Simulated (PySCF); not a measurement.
Spectroscopy problems

[PySCF 2.14.0 with density-fitted response routines: NMR shieldings at PBE0/pcSseg-1/GIAO; J: B3LYP/pcJ-1 (spin–dipole term left out of most H,H and C,H couplings); GFN2-xTB geometry; fast rotation and ring inversion assumed for equivalent nuclei; one computed conformer; no relativistic terms; isolated molecule]

Chemical shifts δ = σref − σ; ¹H and ¹³C vs TMS, all at this level. Multiplet labels drop J under 1 Hz and among equivalent protons, and merge close values. Unscaled 3J(H,H) run several per cent high. Splittings of carbon signals by F and P are missing where no couplings were computed. Where no couplings were computed, multiplicities follow the n + 1 count of equivalent neighbours, and m marks all less simple cases (inequivalent or close neighbours, rings, F or P nearby). Shifts are as computed. Against solution values, carbons near 30 ppm lie about +3 ppm off and those near 130 ppm about +5 ppm (rms about the fit 2.1 ppm; single classes can miss by 10 ppm). Of 1328 compounds with measured shifts, 309 miss one by over three times the rms of a fit or turn the order of signals round; such compounds aren't used in these exercises. Signals without a measured value on file couldn't be tested in this way; 1H shifts scatter by 0.2 ppm about their fit, and single ones miss by 0.5 ppm. OH and NH positions are gas-phase values without hydrogen bonding to other molecules.

Question: C7H9N. ¹H NMR (600 MHz, computed): δ 2.27 (m, 2H), 2.19 (m, 2H), 2.17 (m, 1H), 1.37 (m, 2H), 0.48 (m, 1H), -0.17 (m, 1H). ¹³C{¹H} NMR (computed): δ 127.0 (C), 38.5 (CH2), 23.4 (CH), 20.9 (CH), 8.8 (CH2). Give a structure.

Answer: SMILES N#C[C@H]1C[C@@H]2C[C@@H]2C1. The formula gives 4 degrees of unsaturation (2 rings in the answer). 5 carbon signals for 7 carbons: some carbons are equivalent by symmetry or fast rotation. Carbon types of the structure: 1 × C, 3 × CH, 3 × CH2, which accounts for all hydrogens. δC 127.0: nitrile carbon; C≡N carbons fall here, among the sp2 signals but without a proton. δC 38.5: sp3 CH2 in a ring; aliphatic region, no heteroatom directly attached. δC 20.9, 8.8: three-membered-ring carbon; carbons of three-membered rings are unusually shielded. δH 1.37, 0.48, -0.17: hydrogen on a three-membered-ring carbon; cyclopropane-type protons are shielded by the ring.

The data come from this structure; uniqueness wasn't tested. Such data don't tell enantiomers apart.

Question: C7H9N. ¹H NMR (600 MHz, computed): δ 7.67 (d, 1H), 6.92 (d, 1H), 6.05 (m, 1H), 5.98 (m, 1H), 5.10 (t, 1H), 3.10 (m, 2H), 3.07 (m, 2H). ¹³C{¹H} NMR (computed): δ 155.7 (C), 148.2 (CH2), 131.7 (CH), 131.2 (CH), 107.9 (CH), 34.0 (CH2), 31.7 (CH2). Identify the compound.

Answer: `C=NC1=CCC=CC1`. The formula gives 4 degrees of unsaturation (1 ring in the answer). 7 carbon signals for 7 carbons: no two carbons are equivalent. Carbon types of the structure: 1 × C, 3 × CH, 3 × CH2, which accounts for all hydrogens. δC 155.7: fully substituted alkene carbon; the olefinic region. δC 148.2: C=N carbon. δC 131.7, 131.2, 107.9: alkene CH; an sp2 carbon of a C=C bond. δH 6.05, 5.98, 5.10: hydrogen on an alkene CH; olefinic region.

The shifts were computed for this structure.

Question: C7H9N. ¹H NMR (400 MHz, computed): δ 8.85 (d, J = 2.2 Hz, 1H), 8.83 (dd, J = 5.5, 1.5 Hz, 1H), 7.72 (ddd, J = 8.6, 2.2, 1.5 Hz, 1H), 7.37 (dd, J = 8.6, 5.5 Hz, 1H), 2.63 (q, J = 8.0 Hz, 2H), 1.22 (t, J = 8.0 Hz, 3H). ¹³C{¹H} NMR (computed): δ 155.4 (CH), 153.2 (CH), 145.5 (C), 140.9 (CH), 128.3 (CH), 32.1 (CH2), 22.5 (CH3). Give a structure.

Answer: SMILES CCc1cccnc1. Rings plus π bonds: 4 (1 ring in the answer). 7 carbon signals for 7 carbons: no two carbons are equivalent. Carbon types of the structure: 1 × C, 4 × CH, 1 × CH2, 1 × CH3, which accounts for all hydrogens. δC 155.4, 153.2: aromatic CH next to a ring nitrogen; the adjacent pyridine-type nitrogen withdraws density from it. δC 145.5: substituted aromatic carbon. δC 140.9, 128.3: aromatic CH. δH 8.85, 8.83: hydrogen on an aromatic CH next to a ring nitrogen; ring current plus the neighbouring ring nitrogen. The protons at 7.72 and 7.37 share a coupling of 8.6 Hz (vicinal, an ortho-type coupling). The protons at 1.22 and 2.63 share a coupling of 8.0 Hz (vicinal). The protons at 7.37 and 8.83 share a coupling of 5.5 Hz (vicinal, an ortho-type coupling).

This is the structure that produced the data.

Question: CH9N2PSi. ¹H NMR (300 MHz, computed): δ 0.92 (m, 2H), 0.45 (br s, 4H), 0.12 (m, 3H). ¹³C{¹H} NMR (computed): δ 5.2 (CH3). Give a structure.

Answer: SMILES C[Si](N)(N)P. Carbon types of the structure: 1 × CH3, leaving 6 H on heteroatoms. δC 5.2: methyl carbon bonded to Si; an electropositive neighbour leaves it electron-rich and shielded. δH 0.92: hydrogen on a phosphorus bonded to Si. δH 0.45: hydrogen on a nitrogen bonded to Si; exchangeable; this is the value without hydrogen bonding to other molecules. δH 0.12: hydrogen on a methyl carbon bonded to Si; an electropositive neighbour shields it, as in TMS itself.

This is the structure that produced the data.

Wall time of the runs: PBE0/pcSseg-1 NMR shielding (4 runs, 14 to 17 atoms), 13 to 31 s each; B3LYP/pcJ-1 indirect spin-spin coupling (17 atoms), 88 s. They ran on one thread of various Arm Neoverse and Intel Xeon processors (where recorded). This isn't a like-for-like benchmark. Some hosts were shared, so the times are rough.
